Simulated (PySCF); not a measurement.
Cl$_{2}$Ge, singlet, geometry from GFN2-xTB; HF/def2-SVP, IEF-PCM(n-hexane) in PySCF.

PySCF was given this input:
```python
from pyscf import gto, scf, solvent

mol = gto.M(
    atom='''
Ge    0.03708706   -0.04229772    0.71659349
Cl    1.00471861    1.32222639   -0.65255028
Cl   -1.07452955   -1.24260715   -0.69633159
''',
    basis='def2-svp',
    verbose=4,
)

mf = scf.RHF(mol)
mf = mf.PCM()
mf.with_solvent.method = 'IEF-PCM'
mf.with_solvent.eps = 1.8819
mf.kernel()
```

It wrote (shortened):

```
PySCF version 2.14.0

[INPUT] verbose = 4
[INPUT] num. atoms = 3
[INPUT] num. electrons = 66
[INPUT] charge = 0
[INPUT] spin (= nelec alpha-beta = 2S) = 0
[INPUT] symmetry False subgroup None
[INPUT] Mole.unit = angstrom
[INPUT] Symbol           X                Y                Z      unit          X                Y                Z       unit  Magmom
[INPUT]  1 Ge     0.037087060000  -0.042297720000   0.716593490000 AA    0.070084386165  -0.079931106494   1.354165438746 Bohr   0.0
[INPUT]  2 Cl     1.004718610000   1.322226390000  -0.652550280000 AA    1.898643005154   2.498645751772  -1.233141311708 Bohr   0.0
[INPUT]  3 Cl    -1.074529550000  -1.242607150000  -0.696331590000 AA   -2.030566562252  -2.348187193926  -1.315875996983 Bohr   0.0

nuclear repulsion = 312.657598177741
number of shells = 28
number of NR pGTOs = 146
number of NR cGTOs = 68
basis = def2-svp
ecp = {}

******** <class 'pyscf.solvent._attach_solvent.PCMRHF'> ********
method = PCMRHF
initial guess = minao
damping factor = 0
level_shift factor = 0
DIIS = <class 'pyscf.scf.diis.CDIIS'>
diis_start_cycle = 1
diis_space = 8
diis_damp = 0
SCF conv_tol = 1e-09
SCF conv_tol_grad = None
SCF max_cycles = 50
direct_scf = True
direct_scf_tol = 1e-13
******** <class 'pyscf.solvent.pcm.PCM'> (In testing) ********

WARN: PCM is an experimental feature. It is still in testing.
Features and APIs may be changed in the future.

lebedev_order = 29 (302 grids per sphere)
eps = 1.8819
frozen = False
Set gradient conv threshold to 3.16228e-05
Initial guess from minao.
PCM E_diel = -0.000171217485356828
Solvent Energy = -0.000171217485356828
init E= -2993.24597791302
  HOMO = -0.271258820760217  LUMO = -0.0277442320887458  gap/eV = 6.62637
PCM E_diel = -0.00722433034594127
Solvent Energy = -0.00722433034594127
cycle= 1 E= -2993.84705543097  delta_E= -0.601  |g|= 0.383  |ddm|= 1.74
  HOMO = -0.390643736561911  LUMO = -0.0298653682391237  gap/eV = 9.81728
PCM E_diel = -0.0013808032375247
Solvent Energy = -0.0013808032375247
cycle= 2 E= -2993.88895703901  delta_E= -0.0419  |g|= 0.215  |ddm|= 0.785
  HOMO = -0.379805540320811  LUMO = 0.00465539056490805  gap/eV = 10.46171
PCM E_diel = -0.00224392713903999
Solvent Energy = -0.00224392713903999
cycle= 3 E= -2993.8988372105  delta_E= -0.00988  |g|= 0.0309  |ddm|= 0.242
  HOMO = -0.378076804594863  LUMO = 0.00972983734481891  gap/eV = 10.55276
PCM E_diel = -0.00223087049817444
Solvent Energy = -0.00223087049817444
cycle= 4 E= -2993.89932613813  delta_E= -0.000489  |g|= 0.0123  |ddm|= 0.0706
  HOMO = -0.377792540246416  LUMO = 0.0104407661414379  gap/eV = 10.56437
PCM E_diel = -0.0021594324040431
Solvent Energy = -0.0021594324040431
cycle= 5 E= -2993.8994618961  delta_E= -0.000136  |g|= 0.00347  |ddm|= 0.0481
  HOMO = -0.378028520637913  LUMO = 0.0100376006082459  gap/eV = 10.55982
PCM E_diel = -0.00214337484943787
Solvent Energy = -0.00214337484943787
cycle= 6 E= -2993.89947590051  delta_E= -1.4e-05  |g|= 0.000793  |ddm|= 0.0171
  HOMO = -0.377909519411557  LUMO = 0.0101176535248801  gap/eV = 10.55876
PCM E_diel = -0.00214195435952418
Solvent Energy = -0.00214195435952418
cycle= 7 E= -2993.89947665634  delta_E= -7.56e-07  |g|= 0.000136  |ddm|= 0.00374
  HOMO = -0.377892568649839  LUMO = 0.010125737129675  gap/eV = 10.55852
PCM E_diel = -0.00214190901354692
Solvent Energy = -0.00214190901354692
cycle= 8 E= -2993.89947667504  delta_E= -1.87e-08  |g|= 3.65e-05  |ddm|= 0.00041
  HOMO = -0.377885122426703  LUMO = 0.0101297011601225  gap/eV = 10.55842
PCM E_diel = -0.00214207376119011
Solvent Energy = -0.00214207376119011
cycle= 9 E= -2993.89947667621  delta_E= -1.17e-09  |g|= 9.27e-06  |ddm|= 0.000103
  HOMO = -0.3778862821326  LUMO = 0.0101283040922362  gap/eV = 10.55841
PCM E_diel = -0.0021421070994245
Solvent Energy = -0.0021421070994245
cycle= 10 E= -2993.89947667631  delta_E= -1.05e-10  |g|= 1.86e-06  |ddm|= 2.93e-05
  HOMO = -0.377886038837691  LUMO = 0.010128549904  gap/eV = 10.55841
PCM E_diel = -0.00214211448315548
Solvent Energy = -0.00214211448315548
Extra cycle  E= -2993.89947667629  delta_E= 2.18e-11  |g|= 7.8e-07  |ddm|= 3.29e-06
converged SCF energy = -2993.89947667629
```
